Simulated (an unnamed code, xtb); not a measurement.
Two structures of HInO2P−

We compare I, a singlet given by its coordinates, with II, a singlet given by its coordinates. Both are gas-phase species (loosely bound parts included), relaxed with PBE0-D3(BJ)/def2-SVPD.

I (Å):

| atom | x (Å) | y (Å) | z (Å) |
| --- | --- | --- | --- |
| In | -1.2724 | 0.2227 | 2.9355 |
| O | -2.3105 | 0.3829 | 0.9748 |
| O | -1.9172 | 2.9758 | 0.3581 |
| P | -2.4464 | 1.9584 | 1.3762 |
| H | -3.8948 | 2.1152 | 1.4125 |

Close contacts (Å): In1–O2 2.22, In1–P4 2.61, O2–P4 1.63, O3–P4 1.53, P4–H5 1.46.

II (Å):

```yaml
atoms:
  - { symbol: In, position_ang: [-0.8061, 1.6656, 1.7683] }
  - { symbol: O, position_ang: [-2.8674, 2.5678, 0.4573] }
  - { symbol: O, position_ang: [-2.7850, 0.1172, 1.0842] }
  - { symbol: P, position_ang: [-3.5897, 1.2167, 0.3791] }
  - { symbol: H, position_ang: [-1.7319, 2.0440, 3.3691] }
```

Close contacts (Å): In1–O2 2.60, In1–O3 2.60, In1–P4 3.14, O2–P4 1.53, O3–P4 1.53, In1–H5 1.89.

Energies in hartree; the thermal terms are from PBE0-D3(BJ)/def2-SVPD harmonic frequencies (ideal gas, rigid rotor, one conformer each, 600 K, 1 atm) and include the zero-point energy:

```
                               I           II
E, CCSD(T)/def2-SVPD  −680.764961  −680.779472
    E, MP2/def2-SVPD  −680.723209  −680.735895
  E, MP2/def2-TZVPPD  −681.353328  −681.362125
   zero-point energy     0.015812     0.011684
        H(600 K) − E     0.030998     0.028547
        G(600 K) − E    −0.054559    −0.062624
```

Problem. Correct the CCSD(T) difference for the basis set by the MP2 change, then work out ΔE, ΔE₀, ΔH and ΔG for I → II in kcal/mol (1 Eh = 627.51 kcal/mol) and the equilibrium ratio [II]/[I].

Solution. 1. Differences II − I: CCSD(T) −0.014511, MP2 in the small set −0.012686, MP2 in the large set −0.008797 Eh.
2. ΔE = −0.014511 + (−0.008797 − (−0.012686)) = −0.010622 Eh = −6.67 kcal/mol.
3. ΔE₀ = ΔE + ΔZPE = −0.010622 + (−0.004128) Eh = −9.26 kcal/mol.
4. ΔH = ΔE + (−0.002451) Eh = −8.20 kcal/mol.
5. ΔG = ΔE + (−0.008065) Eh = −11.73 kcal/mol, so ΔS = (ΔH − ΔG)/T = +24.6 J/(mol K).
6. kT = 1.9001 mEh, so K = [II]/[I] = exp(−ΔG/kT) = exp(+9.83) ≈ 1.9 × 10^4.

Structure II is favoured at this temperature. An error of 1 kcal/mol in ΔG would change K by a factor of 2.3. Large T1 diagnostics make the coupled-cluster value less sure. Mirror images and further conformers aren't counted.

Other levels gave ΔE = −1.2 (PBE0-D3(BJ)/def2-SVPD); −9.3 (HF/def2-SVPD); −8.0 (MP2/def2-SVPD); −9.1 (CCSD(T)/def2-SVPD) kcal/mol. The correlated steps freeze 11 core orbitals; the filled d shell of In is correlated, in a basis made for valence electrons. Atoms past krypton carry core potentials in the def2 sets, without spin–orbit terms. Programs: unnamed code.

The unnamed code was a development build.
